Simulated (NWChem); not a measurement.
System: CH$_{5}$NOSi$_{2}$; SMILES [Si@@H]1(N=CO1)[SiH3]

```xyz
10

Si    -0.0058     2.0193     0.2542
Si     0.0814    -0.1525    -0.6305
N      1.1333    -1.3465     0.1803
C      0.0150    -1.8829     0.5250
O     -1.1166    -1.2347     0.0654
H     -0.0535     1.9500     1.7372
H      1.2034     2.7747    -0.1709
H     -1.2170     2.7218    -0.2494
H      0.0685    -0.2032    -2.1165
H     -0.1497    -2.7767     1.1321
```
Atoms are numbered in this order, from 1.

Results from NWChem. Medium grid unless said otherwise, to which SCAN and Minnesota functionals are sensitive. Structure relaxed at the B3LYP/6-31G* (spherical d) level. Hybrids' shares of exact exchange are those that their runs print; pure functionals count as 0. The functionals differ in more than this share.

```
row               share of exact exchange  highest occupied level (eV)
----------------  -----------------------  ---------------------------
PBE/def2-TZVP                        0.00                        -6.41
BLYP/def2-TZVP                       0.00                        -6.29
TPSSh/def2-TZVP                      0.10                        -7.07
B3LYP/def2-TZVP                      0.20                        -7.64
M06-2X/def2-TZVP                     0.54                     withheld
```

Problem. Fit a straight line of the last column on the one before it, predict the withheld value, and compare with the run.

Solution. 
1. Means of the 4 shown rows: x = 0.075, y = -6.853. Slope Σ(x − x̄)(y − ȳ)/Σ(x − x̄)² = -0.1792/0.02750 = -6.518; intercept -6.364.
2. The shown rows scatter about the line by 0.053 (root mean square); the largest residual is +0.07, at BLYP/def2-TZVP.
3. At x = 0.54 (M06-2X/def2-TZVP; beyond the shown range) the line gives -9.88.
4. The run gives -9.25, +0.63 from the line, 11.9 times the scatter.
